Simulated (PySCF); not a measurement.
## What settings do to a single point of [Gd(C4H4)H2]−

The sound run of [Gd(C4H4)H2]− (singlet in the valence; each metal's 4f electrons, 7 of them, lie in its core potential, out of spins and levels) uses PySCF 2.14.0, RKS TPSS, Gd lcecp-1-SVP with ECP53, C def2-SVP, H def2-SVP; non-relativistic Hamiltonian with scalar-relativistic core potentials where named; density fitting; no spin-orbit coupling, grid (50, 194), threshold 1e-8 Eh and 55 cycles, at the relaxed geometry:

```xyz
11

Gd    0.1557    0.0000   -0.6040
C     0.6928    0.7601    1.6673
C    -0.7713    0.7076    1.8461
C    -0.7713   -0.7076    1.8461
C     0.6928   -0.7601    1.6673
H     1.4322    1.4314    2.1278
H    -1.5742    1.4559    1.7599
H    -1.5742   -1.4559    1.7599
H     1.4322   -1.4314    2.1278
H     1.6838    0.0000   -2.1656
H    -1.8571    0.0000   -1.3546
```

There Gd1 has a Mulliken charge of 0.37 e and the dipole about the centre of mass is 0.81 D. Each run below changes one thing and starts from free metal ions and neutral atoms unless it says otherwise; with 55 cycles, smearing, a level shift and second-order steps follow where DIIS fails, and their cycles count. Energy shifts count from the sound run. On f atoms grids over 110 angular points are at least (60, 302).

```tsv
change	outcome	cycles	energy shift (eV)	largest force component (eV/Å)	charge on Gd1 (e)	dipole about the centre of mass (D)
spin (2S) set to 1, limit 66 cycles	refused	–	–	–	–	–
start from the bare core Hamiltonian, limit 95 cycles	converged	15	0.0000	0.01	0.37	0.81
grid (30, 86)	converged	13	-0.10	0.08	0.36	0.81
```

**Question.** How does the run with this change end: threshold 1e-06?

**Answer.** outcome converged, cycles 11, energy shift (eV) 0.0000, largest force component (eV/Å) 0.01, charge on Gd1 (e) 0.37, dipole about the centre of mass (D) 0.81.

Forces carry noise of the integration grid, about 0.01 to 0.03 eV/Å.

No frequency check is given that shows the relaxed geometry to be a minimum. An lcecp potential fixes the number of 4f electrons, so in runs with it no electron can move into or out of that shell.

Run times: 5 of the runs behind this (PySCF; inputs of 11 atoms) needed 6.2 to 78 s of wall time each (median 11 s), on 2 threads of Arm Neoverse V2. The hosts were shared with other jobs.
